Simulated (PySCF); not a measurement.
C$_{4}$H$_{10}$Zn, triplet, at a GFN2-xTB geometry (such geometries of metal compounds can be far from the true shape) (a higher spin typed on purpose: for a closed-shell molecule this is an excited state); TPSS/3-21G (PySCF).

A correct input:

Here is a job for PySCF.
```python
from pyscf import gto, scf, dft

mol = gto.M(
    atom='''
Zn   -0.375290    0.182440    0.993395
C     1.699305   -0.685896   -0.025260
C     1.529896   -2.163251   -0.192809
H     2.435630   -0.408615    0.721425
H     1.831022   -0.146687   -0.953674
H     0.731118   -2.393109   -0.896374
H     1.310021   -2.648874    0.757997
H     2.448888   -2.617663   -0.584578
C    -1.180704    0.433940   -1.327150
C    -0.788867    1.802820   -1.787509
H    -2.249462    0.301486   -1.197624
H    -0.731815   -0.369875   -1.894863
H     0.293861    1.911292   -1.830951
H    -1.192446    2.573979   -1.131263
H    -1.175901    1.999190   -2.795566
''',
    basis='3-21g',
    charge=0,
    spin=2,
    verbose=4,
)

mf = dft.UKS(mol)
mf.xc = 'tpss'
mf.kernel()
mf.analyze()
```

It converges to -1927.99065 Eh.

Edit:
```diff
 mf = dft.UKS(mol)
-mf.xc = 'tpss'
+mf0 = mf
+mf = mf0.density_fit(auxbasis='def2-universal-jkfit')
+mf0.xc = 'tpss'
 mf.kernel()
```

**Question.** Predict the outcome of the edited job.

**Answer.** xc was set on the first object after density_fit() had made a second one. The run ends without an error, but with the wrong result: -1923.55448 Eh against -1927.99065 Eh for the correct input (4.44 Eh). Signs: functional in use LDA,VWN in place of tpss; <S^2> 2.00 in place of 2.01.

Edit:
```diff
 mf.xc = 'tpss'
+mf.max_cycle = 4
 mf.kernel()
```

**Question.** What does the program do after this edit?

**Answer.** max_cycle is too small for the SCF. The run doesn't converge: `SCF not converged.`.

Edit:
```diff
     spin=2,
+    unit='Bohr',
 )
```

**Question.** What happens when this is run?

**Answer.** unit='Bohr' was typed over coordinates in ångström. The run ends without an error, but with the wrong result: -1918.78669 Eh against -1927.99065 Eh for the correct input (9.20 Eh). Signs: nuclear repulsion 558.29 Eh in place of 295.43 Eh; <S^2> 2.00 in place of 2.01.
